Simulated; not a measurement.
Tl IV, configuration [Xe] 4f14 5d10. All-electron calculation, scalar-relativistic Kohn-Sham, PBE, spin-polarised, spherical densities, finite nucleus; Fermi nuclear charge, rms radius 5.4759 fm. Program: a radial shooting solver on a logarithmic mesh with Libxc functionals.

Local quantities along the radius. ELF = 1/(1 + alpha^2) is the electron localisation function; alpha = (tau - tau_W)/tau_unif compares the Pauli kinetic energy density with that of the uniform gas (summed over spins). tau is taken from the large components.

```
   r/bohr * ELF (the largest magnitude, 1, reaches the edge; | marks zero)
0.0007143 |                                                      *
0.0008184 |                                                      *
0.0009452 |                                                      *
 0.001092 |                                                      *
 0.001251 |                                                      *
 0.001444 |                                                      *
 0.001655 |                                                      *
 0.001911 |                                                      *
 0.002207 |                                                      *
 0.002528 |                                                      *
  0.00292 |                                                      *
 0.003372 |                                                      *
 0.003864 |                                                      *
 0.004462 |                                                      *
 0.005153 |                                                      *
 0.005904 |                                                      *
 0.006818 |                                                     *
 0.007812 |                                                     *
 0.009021 |                                                    *
  0.01042 |                                                  *
  0.01194 |                                               *
  0.01379 |                                         *
  0.01592 |                                *
  0.01824 |                        *
  0.02106 |                   *
  0.02433 |                 *
  0.02787 |                    *
  0.03219 |                          *
  0.03688 |                                 *
  0.04259 |                                      *
  0.04919 |                                        *
  0.05635 |                                      *
  0.06508 |                                *
  0.07516 |                       *
  0.08611 |                  *
  0.09945 |                    *
   0.1139 |                           *
   0.1316 |                                   *
    0.152 |                                      *
   0.1741 |                                   *
   0.2011 |                         *
   0.2322 |               *
    0.266 |                 *
   0.3072 |                           *
   0.3548 |                                    *
   0.4065 |                                       *
   0.4695 |                                   *
   0.5379 |                           *
   0.6212 |                  *
   0.7174 |                 *
   0.8219 |                        *
   0.9492 |                                  *
    1.096 |                                     *
    1.256 |                                   *
     1.45 |                              *
    1.675 |                      *
    1.919 |              *
    2.216 |       *
    2.539 |   *
    2.932 |*
    3.387 *
     3.88 *
    4.481 *
```

On this mesh the ELF has minima near r = 0.024, 0.086, 0.23, 0.72 bohr, which separate the shells, and maxima near 0.049 (0.74), 0.15 (0.71), 0.41 (0.72), 1.1 (0.69).

Cost: the calculation behind this took 0.26 s on one thread (processor not recorded).
